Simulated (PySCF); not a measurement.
C$_{4}$H$_{5}$, charge -1, singlet, at a GFN2-xTB geometry. Base run: DF-HF/def2-TZVPD run with PySCF.

PySCF was given this input:
```python
from pyscf import gto, scf
import numpy

mol = gto.M(
    atom='''
C     0.01838829    1.09261235    0.31793151
C     0.04322136   -1.09887314    0.29296768
C     0.86364242    0.01454600   -0.41782223
C    -0.64697488   -0.00242694   -0.43053395
H    -0.11541859    1.12684033    1.41520083
H    -0.00676947    2.10157076   -0.11435886
H    -0.08949244   -1.16110732    1.38913817
H     0.04081885   -2.09803459   -0.16219775
H    -1.49880154   -0.00441880   -1.10304047
''',
    basis='def2-tzvpd',
    charge=-1,
    verbose=4,
)
print('smallest overlap eigenvalue', numpy.linalg.eigvalsh(mol.intor('int1e_ovlp'))[0])

mf = scf.RHF(mol)
mf = mf.density_fit(auxbasis='def2-universal-jkfit')
mf.kernel()
```

The base run was repeated with changes; each row names its change, and settings that it needs were set with it.

| change | ΔE vs base (mEh) | basis functions | orbitals kept | SCF cycles | outcome |
|---|---|---|---|---|---|
| base | 0.000 | 193 | 193 | 10 | converged |
| remove_linear_dep_ threshold = 1e-5 | 0.001 | 193 | 192 | 10 | converged |
| remove_linear_dep_ threshold = 1e-4 | - | 193 | - | 50 | not converged |
| remove_linear_dep_ threshold = 1e-6 | 0.000 | 193 | 193 | 10 | converged |
| remove_linear_dep_ threshold = 1e-2 | - | 193 | - | 50 | not converged |
| remove_linear_dep_ threshold = 1e-3 | - | 193 | - | 50 | not converged |
| cart = on | -0.834 | 217 | 217 | 10 | converged |
| remove_linear_dep_ threshold = 1e-8 | 0.000 | 193 | 193 | 10 | converged |
